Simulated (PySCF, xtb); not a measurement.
C2H7InO, SMILES CC[O][InH2].

GFN2-xTB (xtb) at its own geometry gives an orbital gap of 3.82 eV and a dipole moment of 1.80 D.

The structure is a stationary point at B3LYP-D3(BJ)/def2-SVP. The structure was generated by enumeration; whether it is a known compound was not checked. The def2 effective core potentials stand for the cores of In; spin–orbit coupling is left out. One conformer was computed; it need not be the lowest.

### Question
What does PySCF with ωB97X/def2-TZVP give? (An estimate is asked for; the answer gives what the named calculation found.)

### Answer
gap 9.78 eV (levels -9.59 and 0.19 eV), dipole 1.63 D.
